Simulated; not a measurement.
Species: Bk61+. Configuration: [Kr]. Calculated with a radial shooting solver on a logarithmic mesh with Libxc functionals: scalar-relativistic Kohn-Sham, LDA (Slater exchange, VWN5 correlation), spin-polarised, spherical densities, finite nucleus; Fermi nuclear charge, rms radius 5.82 fm (estimated from 0.836 A^(1/3) + 0.57 fm).

Unscreened Slater integrals over Kohn-Sham orbitals (hartree). They are taken over the spin-up orbitals.

integral     value
F0(4p,4p)   3.1693
F2(4p,4p)   1.6365
F0(4p,4s)   3.2461
G1(4p,4s)   2.1583
F0(4p,3d)   4.0021
F2(4p,3d)   1.1846
G1(4p,3d)  0.38200
G3(4p,3d)  0.39019
F0(4p,3p)   3.9376
F2(4p,3p)   1.2595
G0(4p,3p)  0.34721
G2(4p,3p)  0.41446
F0(4s,4s)   3.3334
F0(4s,3d)   4.1506
G2(4s,3d)  0.41795
F0(4s,3p)   4.0806
G1(4s,3p)  0.42926
F0(3d,3d)   7.1557
F2(3d,3d)   3.6721
F4(3d,3d)   2.3689
F0(3d,3p)   6.7090
F2(3d,3p)   3.2242
G1(3d,3p)   3.5097
G3(3d,3p)   2.3277
F0(3p,3p)   6.4576
F2(3p,3p)   3.2128

Run time: the calculation behind this took 0.18 s (wall time) on one thread (processor not recorded).
